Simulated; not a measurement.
The numbers below are computed, except where a source is named.
All-electron atom: Bh2+ in [Rn] 5f14 6d4 7s0.75 7p0.25 (fractional occupations, a model configuration).

Code: a radial shooting solver on a logarithmic mesh with Libxc functionals. Model: scalar-relativistic Kohn-Sham, SCAN, spin-polarised, spherical densities, finite nucleus; open shells are filled with parallel spins first (spin-orbit coupling, left out, can overturn this in heavy ions); meta-GGA in the generalised Kohn-Sham scheme; Fermi nuclear charge, rms radius 5.97 fm (estimated from 0.836 A^(1/3) + 0.57 fm).

Energy parts (hartree):
total: -41485.0237
kinetic: 52915.2547
electron-nucleus: -108704.1588
Hartree: 14929.7954
exchange-correlation: -625.9150

Orbitals (lengths in bohr, moments of r in powers of bohr; r(max) is where P^2 peaks; r(90%) holds 90 % of the orbital's charge):
orbital	occ.	eigenvalue (hartree)	r(max)	r(90%)	<r^2>	<1/r>
1s up	1	-6249.195	0.005937	0.0202	0.0001649	166.9
1s down	1	-6249.194	0.005937	0.0202	0.0001649	166.9
2s up	1	-1246.282	0.03745	0.0707	0.002410	39.45
2s down	1	-1246.279	0.03745	0.0707	0.002410	39.45
2p up	3	-965.8479	0.03388	0.0725	0.002396	29.47
2p down	3	-965.8445	0.03388	0.0725	0.002396	29.47
3s up	1	-330.6744	0.1076	0.172	0.01557	14.22
3s down	1	-330.6733	0.1076	0.172	0.01557	14.22
3p up	3	-255.1076	0.1146	0.187	0.01807	11.51
3p down	3	-255.1061	0.1146	0.187	0.01807	11.51
3d up	5	-204.4846	0.09472	0.177	0.01534	10.43
3d down	5	-204.4819	0.09472	0.177	0.01534	10.43
4s up	1	-92.62510	0.2386	0.355	0.06989	6.223
4s down	1	-92.62055	0.2386	0.355	0.06990	6.223
4p up	3	-68.07563	0.2629	0.397	0.08612	5.198
4p down	3	-68.07224	0.2629	0.397	0.08611	5.198
4d up	5	-48.69897	0.2655	0.419	0.09301	4.664
4d down	5	-48.69463	0.2655	0.419	0.09301	4.664
4f up	7	-30.06978	0.2253	0.415	0.08555	4.311
4f down	7	-30.06519	0.2253	0.415	0.08554	4.312
5s up	1	-23.27132	0.4793	0.699	0.2765	2.913
5s down	1	-23.25962	0.4793	0.699	0.2766	2.912
5p up	3	-15.26223	0.5435	0.805	0.3631	2.431
5p down	3	-15.25480	0.5436	0.805	0.3632	2.430
5d up	5	-8.36334	0.5995	0.935	0.4754	2.067
5d down	5	-8.35644	0.5997	0.934	0.4747	2.067
6s up	1	-4.27934	0.9795	1.50	1.250	1.270
6s down	1	-4.23354	0.9778	1.49	1.240	1.278
6p up	3	-2.33851	1.192	1.91	1.992	0.9713
6p down	3	-2.26470	1.186	1.89	1.952	0.9812
5f up	7	-2.05421	0.6846	1.28	0.8163	1.574
5f down	7	-2.03234	0.6838	1.26	0.8005	1.584
7s up	0.75	-0.90231	2.310	3.61	7.220	0.4946
6d up	4	-0.85988	1.621	2.93	4.391	0.6455
7p up	0.25	-0.53746	2.964	4.74	12.24	0.3793

The highest occupied level is 7p up at -14.625 eV. Summed over all electrons, <r^2> = 62.25 bohr^2, which gives a Langevin (diamagnetic) susceptibility term of -49.3 x 10^-6 cm^3/mol. The spin density at the nucleus is 754.4 e/bohr^3 (1s 1.2, 2s -0.9, 3s 3.1, 4s 12.8, 5s 11.8, 6s -122.4, 7s 848.8).

Empty levels of this run are not shown, since the potential may be unsettled where no density lies.

The calculation behind this took 0.31 s (wall time) on one thread (processor not recorded).
